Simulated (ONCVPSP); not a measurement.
# Pseudopotential generation for Ag: ONCV, LDA (Perdew-Zunger), scalar-relativistic.

* Element: Ag (Z = 47)
* Generator: ONCVPSP 4.0.1
* Type: optimised norm-conserving Vanderbilt (ONCV)
* Functional: LDA (Perdew-Zunger)
* Relativity: scalar-relativistic
* Frozen core: [Ar] 3d10 4s2
* Valence charge: 17
* Reference configuration: 4p6 4d10 5p1
* Partial waves: s scattering state at 0.18 Ha: rc 1.50 bohr, ncon 3, nbas 8, qcut 4.3 1/bohr, 3 projectors, debl 3.4 Ha; 4p+5p: rc 1.95 bohr, ncon 3, nbas 7, qcut 6.2 1/bohr, 2 projectors; 4d: rc 1.90 bohr, ncon 4, nbas 9, qcut 8.5 1/bohr, 2 projectors, debl 0.4 Ha
* Local potential: polynomial inside 1.05 bohr (lpopt 5, dvloc0 0 Ha)
* Core correction: Teter function, fcfact 1.75, rcfact 1.7

(1) Is a potential produced?

Results:

(1) No. ONCVPSP 4.0.1 stopped with "ERROR pspot: first pseudo wave function has node, program will stop": the optimised pseudo-wave of the first projector has a node, so the radial equation cannot be inverted for a potential. It happened in the s channel.

The ONCVPSP run behind this lasted 0.39 s of wall time on one thread (processor not recorded).
